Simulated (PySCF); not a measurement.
C2H10OSi2.
Structure used (PBE0-D3(BJ)/def2-SVP), in Å, numbered top down from 1:
```
atom  x, y, z in Å
C1    -2.4613    0.9852   -0.1099
C2    -1.6105   -0.2431    0.1063
O3    -0.2498    0.0994   -0.0295
Si4    0.9969   -0.9932    0.1673
Si5    2.9713    0.2164   -0.1607
H6    -3.5299    0.7418   -0.0101
H7    -2.2086    1.7615    0.6274
H8    -2.2890    1.3993   -1.1144
H9    -1.8002   -0.6659    1.1127
H10   -1.8822   -1.0294   -0.6252
H11    0.8760   -2.1198   -0.8170
H12    0.9545   -1.6021    1.5386
H13    3.0669    1.3278    0.8344
H14    4.1506   -0.6886    0.0133
H15    3.0060    0.7929   -1.5394
```

Level of theory: PBE0-D3(BJ)/def2-SVP geometry optimisation, gas phase in PySCF 2.14.0.

Masses are those of the commonest isotopes; rigid-rotor values at the optimised geometry. The values belong to one conformer with, in the numbering `[CH3:1][CH2:2][O:3][SiH2:4][SiH3:5]`, C1–C2–O3–Si4 179°, C2–O3–Si4–Si5 -179°.

(1) What are A, B and C (MHz)?

(2) Classify the top.

(3) What does the inertial defect say?

(4) Give the other two planar moments, Paa and Pbb, and the rms extents of the mass along the axes.

(5) Predict some low-J microwave lines.

## Answers

(1) Ia = 65.16, Ib = 427.14, Ic = 474.07 u·Å²; 505379 MHz·u·Å²/I gives A = 7756, B = 1183, C = 1066 MHz.

(2) A near-prolate asymmetric top. Ray's parameter κ = (2B − A − C)/(A − C) = -0.965; −1 is the prolate and +1 the oblate limit.

(3) Not planar: Δ = Ic − Ia − Ib = -18.23 u·Å². For a rigid frame Δ = −2 Σ m c², so Σ m c² = 9.11 u·Å² lies off the ab plane, practically all of it from hydrogen. The atom farthest from that plane is 1.23 Å away.

(4) Paa = Σ m a² = (Ib + Ic − Ia)/2 = 418.03 and Pbb = Σ m b² = (Ia + Ic − Ib)/2 = 56.05 u·Å². With the mass M = 106.03 u, the rms extents √(P/M) along a, b and c are 1.99, 0.73, 0.29 Å.

(5) The dipole components are |μa| = 0.91 D, |μb| = 0.64 D, |μc| = 0.01 D. The squared components, which scale the intensities, stand as 1.00 : 0.49 : 0.00 (a : b : c). Some lines, for components of 0.1 D or more:

| type | branch | J(Ka,Kc) | MHz | lower level (cm⁻¹) |
| --- | --- | --- | --- | --- |
| a | Q | 2(1,1) ← 2(1,2) | 351 | 0.440 |
| a | R | 1(0,1) ← 0(0,0) | 2249 | 0.000 |
| a | R | 2(1,2) ← 1(1,1) | 4381 | 0.294 |
| a | R | 2(0,2) ← 1(0,1) | 4497 | 0.075 |
| a | R | 2(1,1) ← 1(1,0) | 4616 | 0.298 |
| b | Q | 1(1,0) ← 1(0,1) | 6690 | 0.075 |
| b | Q | 2(1,1) ← 2(0,2) | 6809 | 0.225 |
| b | R | 1(1,1) ← 0(0,0) | 8822 | 0.000 |
| b | R | 2(1,2) ← 1(0,1) | 10954 | 0.075 |
| b | Q | 2(2,0) ← 2(1,1) | 19720 | 0.452 |
| b | Q | 2(2,1) ← 2(1,2) | 20070 | 0.440 |
| b | R | 2(2,1) ← 1(1,0) | 24334 | 0.298 |
| b | R | 2(2,0) ← 1(1,1) | 24453 | 0.294 |

No frequency check. Constants of a rigid frame at the computed geometry: no zero-point averaging, no centrifugal distortion. A rigid rotor knows nothing of internal rotation, which can split or shift real lines.

Time: 38 s; peak memory 0.49 GiB. Hardware: one thread, Arm Neoverse V1 (aarch64), no GPU, shared host with 32 logical CPUs at a one-minute load of 13. These figures are those of the optimisation.
